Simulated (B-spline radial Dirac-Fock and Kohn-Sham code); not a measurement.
L1 emission of Bh

System: neutral bohrium in the configuration [Rn] 5f14 6d5 7s2 (predicted ground configuration).

Input of the calculation (task.json; shells as n, l, electrons):

```json
{"items": [{
  "Z": 107,
  "q": 0,
  "cfg": [[1, 0, 2], [2, 0, 2], [2, 1, 6], [3, 0, 2], [3, 1, 6], [3, 2, 10], [4, 0, 2], [4, 1, 6], [4, 2, 10], [4, 3, 14], [5, 0, 2], [5, 1, 6], [5, 2, 10], [5, 3, 14], [6, 0, 2], [6, 1, 6], [6, 2, 5], [7, 0, 2]],
  "A": 270,
  "rrms": 5.9733,
  "do": ["binding", "quiet", "decay"],
  "holes": ["K", "L1", "L2", "L3", "M1", "M2", "M3", "M4", "M5", "N1", "N2", "N3", "N4", "N5", "N6", "N7"]
}]}
```

Run with: `python xray_run.py task.json out`

Calculated with a radial B-spline solver, using independent-particle rates on relativistic LDA orbitals of the hole state (multipoles up to L = 3, Coulomb Auger matrix elements, transition energies from Dirac-Fock).

```csv
line,multipole,energy (eV),width (meV),share (%)
L1-L3,E1,9327.8,729,13.2
Lβ4 (L1-M2),E1,25254.0,2060,37.4
Lβ3 (L1-M3),E1,27249.5,1050,18.9
L1-M4,E2,27984.5,131,2.37
L1-M5,E2,28341.4,192,3.47
Lγ2 (L1-N2),E1,31470.4,578,10.5
Lγ3 (L1-N3),E1,32032.4,377,6.82
L1-N4,E2,32388.1,25.3,0.458
L1-N5,E2,32483.3,40.9,0.741
L1-N6,E3,32952.4,0.710,0.0129
L1-N7,E3,32979.1,0.843,0.0153
L1-O2,E1,33246.6,162,2.94
Lγ4 (L1-O3),E1,33398.4,109,1.98
L1-O4,E2,33546.0,5.62,0.102
L1-O5,E2,33568.4,9.19,0.166
L1-P2,E1,33711.0,32.0,0.580
L1-P3,E1,33739.5,19.1,0.346
```

The listed lines hold 100.0 % of the radiative rate. The radiative width is 5.52 eV in the length form and 5.58 eV in the velocity form; the two differ because the transition energies are not eigenvalue differences of the potential that gave the orbitals.
